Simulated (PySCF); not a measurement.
Structure problem from calculated spectra and properties.

Formula: C5H8AlF3N2.

- Dipole: 9.22 D [B3LYP/def2-SVPD]
- XPS: C1s 292.0, C1s 292.2 (×2), C1s 292.6 (×2), N1s 407.5 (×2), F1s 690.5 (×3), Al1s 1566.9 eV [ΔSCF SCAN, pcX-2 on the ionised atom, pcseg-1 elsewhere, spin-free X2C]
- 13C NMR: chemical shifts (computed TMS as zero) by class: 176.6 (1 C), 127.7 (2 C), 37.3 (2 C) ppm [GIAO B3LYP/pcSseg-1 (pcSseg-2 on Al)]
- Rotational structure: rotational constants A, B, C: 1.285, 0.809, 0.586 GHz [PBE0-D3(BJ)/def2-SVP]
- NMR, other nuclei: isotropic shieldings of nuclei other than C and H, by class: 46 (2 N), 357 (3 F), 502 (1 Al) ppm [GIAO B3LYP/pcSseg-1 (pcSseg-2 on Al)]
- 1H NMR: chemical shifts (computed TMS as zero) by class: 6.79 (2 H), 4.18 (6 H) ppm [GIAO B3LYP/pcSseg-1 (pcSseg-2 on Al)]

Electronic properties: PySCF, gas phase, density fitting. Levels stand in brackets. Geometry: PBE0-D3(BJ)/def2-SVP, one conformer, isolated molecule. NMR values are class means; diastereotopic atoms form classes of their own.

Question: Give a SMILES that accounts for the data.

Answer: 5 carbons fall into 3 classes; from least to most shielded: carbon bonded to Al and 2 N (176.6 ppm), carbon bonded to C, N and H (127.7 ppm, 2 C), carbon bonded to N and 3 H (37.3 ppm, 2 C). Hydrogen classes from least to most shielded: 2 H on 2 like atoms (carbon bonded to C, N and H) (6.79 ppm), 6 H on 2 like atoms (carbon bonded to N and 3 H) (4.18 ppm, a mean of values up to 2.7 ppm apart in this geometry). The other shieldings belong to: 46 ppm, nitrogen bonded to 3 C; 357 ppm, fluorine bonded to Al; 502 ppm, aluminium bonded to C and 3 F. The core levels belong to: C1s 292.0 eV, carbon bonded to Al and 2 N; C1s 292.2 eV, carbon bonded to C, N and H; C1s 292.6 eV, carbon bonded to N and 3 H; N1s 407.5 eV, nitrogen bonded to 3 C; F1s 690.5 eV, fluorine bonded to Al; Al1s 1566.9 eV, aluminium bonded to C and 3 F. One atom of each topological class was ionised and stands for its class. The optimised geometry has point group C1 and is an asymmetric top. Structure: Al(IMe)F3 (`Cn1cc[n+](C)[c-]1->[Al]([F])([F])[F]`). The assignments are read from this structure; whether some other isomer fits the data as well wasn't checked.

Time and hardware: 4 timed runs behind this (inputs of 19 atoms) took 34 s to 4.7 min of wall time each, on 2 threads of Intel Xeon 6975P-C. Among them: B3LYP/pcSseg-1 Al:pcSseg-2 NMR shielding, 34 s; TDDFT B3LYP/def2-SVPD, 64 s; PBE0-D3(BJ)/def2-SVP geometry optimisation, 4.7 min. Each time covers all that its run computed. The hosts were shared, so the times are rough.
